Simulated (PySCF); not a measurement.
Several structures and their simulated spectra, in scrambled order.

A. 3-Fluoropyridine (Fc1cccnc1)
B. 4-fluorotoluene
C. `n1ccc(C=O)cc1`

Spectrum 1. ¹H NMR (400 MHz, computed): δ 8.90 (m, 1H), 8.79 (d, 1H), 7.64 (m, 1H), 7.45 (m, 1H). ¹³C{¹H} NMR (computed): δ 169.3 (C), 151.1 (CH), 144.5 (CH), 129.3 (CH), 128.7 (CH).

Spectrum 2. ¹H NMR (400 MHz, computed): δ 10.30 (s, 1H), 9.34 (d, 2H), 7.85 (d, 2H). ¹³C{¹H} NMR (computed): δ 197.4 (CH), 157.4 (CH), 145.6 (C), 128.0 (CH).

Spectrum 3. ¹H NMR (400 MHz, computed): δ 7.46 (m, 2H), 7.27 (m, 2H), 2.47 (s, 3H). ¹³C{¹H} NMR (computed): δ 171.1 (C), 138.4 (C), 135.7 (CH), 121.2 (CH), 23.4 (CH3).

- coordinates at the GFN2-xTB level
- shielding tensors at PBE0/pcSseg-1 (GIAO)
- code: PySCF
- non-relativistic Hamiltonian, rapidly exchanging positions averaged, isolated molecule, one computed conformer

Shifts are taken against calculated references (same method and geometry level): ¹H, ¹³C vs TMS. Splittings of carbon signals by F and P are missing where no couplings were computed. Where no couplings were computed, multiplicities follow the n + 1 count of equivalent neighbours, and m marks all less simple cases (inequivalent or close neighbours, rings, F or P nearby). Shifts are as computed. Against solution values, carbons near 30 ppm lie about +3 ppm off and those near 130 ppm about +5 ppm. Of 246 compounds with measured shifts, 49 miss one by over three times the rms of a fit or turn the order of signals round; such compounds aren't used in these exercises.

**Question.** Which spectrum belongs to which compound?

**Answer.** 1–A, 2–C, 3–B.

- Spectrum 1 (A): 5 ¹³C signals; δC 169.3 is an aromatic carbon bearing fluorine; δC 151.1 is an aromatic CH next to a ring nitrogen.
- Spectrum 2 (C): 4 ¹³C signals; δC 197.4 is an aldehyde carbonyl carbon; δC 157.4 is an aromatic CH next to a ring nitrogen.
- Spectrum 3 (B): 5 ¹³C signals; δC 171.1 is an aromatic carbon bearing fluorine; δC 135.7 is an aromatic CH.

Timing: 3 timed runs behind this (PBE0/pcSseg-1 NMR shielding; inputs of 11 to 15 atoms) took 15 to 17 s of wall time each, on one thread (processor not recorded).
